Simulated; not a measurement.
Reactions of `NC=NBF`.

Gas-phase electronic energies from the program, PBE0-D4/def2-TZVP geometries. CBS: MP2 limit from def2 TZ/QZ plus the TZ coupled-cluster correction, frozen cores. This one scheme is used for every species, atoms too. Double bonds are as drawn, so ΔE can hold a change between cis and trans. DFT in def2-TZVPP. Open shells (•) are unrestricted, without spin–orbit coupling. Spin–orbit coupling would lower the free atoms: a little for B, C, F. One conformer a species, not always the lowest. Close contacts that the SMILES don't draw, and that count in the energies: N···B 1.97 Å in `B/C=N\BF`.

```json
{"reaction": "`N/C=N/BF` + BH₃ → `B/C=N\\BF` + NH₃", "HF/CBS(def2) (kcal/mol)": "13.4", "LDA (SPW92) (kcal/mol)": "-1.4", "CCSD(T)/CBS(def2) (kcal/mol)": "0.4"}
{"reaction": "`N/C=N/BF` + `C[SiH](N)Cl` → `N[SiH](Cl)BF` + `C/N=C\\N`", "HF/CBS(def2) (kcal/mol)": "53.7", "LDA (SPW92) (kcal/mol)": "50.9", "CCSD(T)/CBS(def2) (kcal/mol)": "50.0"}
{"reaction": "`N/C=N/BF` → `NC1(F)BN1`", "HF/CBS(def2) (kcal/mol)": "74.8", "LDA (SPW92) (kcal/mol)": "58.2", "CCSD(T)/CBS(def2) (kcal/mol)": "64.6"}
{"reaction": "`N/C=N/BF` → `FB1NCN1`", "HF/CBS(def2) (kcal/mol)": "-5.3", "LDA (SPW92) (kcal/mol)": "-13.9", "CCSD(T)/CBS(def2) (kcal/mol)": "-11.7"}
{"reaction": "`N/C=N/BF` + H₂O → `O/C=N/BF` + NH₃", "HF/CBS(def2) (kcal/mol)": "3.4", "LDA (SPW92) (kcal/mol)": "1.9", "CCSD(T)/CBS(def2) (kcal/mol)": "2.9"}
{"reaction": "`N/C=N/BF` → B• + C• + F• + 4 H• + 2 N•", "HF/CBS(def2) (kcal/mol)": "616.8", "LDA (SPW92) (kcal/mol)": "1028.0", "CCSD(T)/CBS(def2) (kcal/mol)": "874.5"}
```

Largest T1 diagnostic: 0.016, for `B/C=N\BF`.

Wall-clock times of runs on species here (3 to 10 atoms): PBE0-D4/def2-TZVPP single point (11 runs), 0.2 to 7.5 s each on 2 to 4 threads; PBE0-D4/def2-TZVP vibrational analysis (11 runs), 0.8 s to 4.6 min each on 2 to 4 threads, plus one NVIDIA H100 GPU for one of the runs. They ran on various AMD EPYC, Arm Neoverse and Intel Xeon processors (where recorded). Some hosts and some GPUs were shared, so the times are rough. The program was a development build.
